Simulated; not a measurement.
Reaction (formal exchange of groups at the Si–N bond): `N[Si](N)(O)[SiH3]` + ethylene → `C=C[Si](N)(O)[SiH3]` + NH₃

Computed with an electronic-structure code on PBE0-D4/def2-TZVP structures; ΔE is electronic, products minus reactants. CCSD(T)/CBS is the MP2 limit (def2-TZVPP, def2-QZVPP) plus CCSD(T) − MP2 in def2-TZVPP, frozen cores. This one scheme is used for every species. Functionals use def2-TZVPP. One conformer a species, not always the lowest.

(1) Is it downhill or uphill in electronic energy at CCSD(T)/CBS, and by how much? (Best estimate.)

(2) What do these levels give: PBE-D4, PBE0-D4, B2PLYP, PBE, r2SCAN, MP2/def2-TZVPP, SCS-MP2/def2-TZVPP, HF/def2-QZVPP, MP2/def2-QZVPP, SCS-MP2/def2-QZVPP, HF/CBS(def2), MP2/CBS(def2)? (Best estimate.)

Largest T1 diagnostic among the species: 0.012.

Answers

(1) Computed: Uphill: ΔE = +61.0 kJ/mol.

(2) The calculation gave: PBE-D4 53.9, PBE0-D4 56.7, B2PLYP 63.9, PBE 57.2, r2SCAN 62.2, MP2/def2-TZVPP 59.6, SCS-MP2/def2-TZVPP 61.9, HF/def2-QZVPP 73.7, MP2/def2-QZVPP 60.1, SCS-MP2/def2-QZVPP 62.5, HF/CBS(def2) 73.8, MP2/CBS(def2) 60.1 kJ/mol.

In def2-TZVPP, CCSD(T) changes the Hartree–Fock value by −12.6 kJ/mol (the triples alone add −2.5 kJ/mol) and MP2 changes it by −13.5 kJ/mol. The D4 term adds −5.1 kJ/mol with B3LYP and −3.2 kJ/mol with PBE0; it sums over pairs of atoms, weighted by their polarisabilities, and B3LYP, whose exchange is more repulsive, gets the larger term.

B3LYP here is the variant with VWN-RPA as its local correlation; programs differ in this.

Wall times of runs on species here (4 to 15 atoms): PBE0-D4/def2-TZVPP single point (4 runs), 0.46 to 2.5 s each on 2 threads, plus one NVIDIA H100 GPU for 2 of the runs; PBE0-D4/def2-TZVP relaxation (4 runs), 2.4 to 34 s each on 2 threads, plus one NVIDIA H100 GPU for 2 of the runs. The processor was AMD EPYC 7R13. The hosts and some GPUs were shared, so the times are rough. The program was a development build.
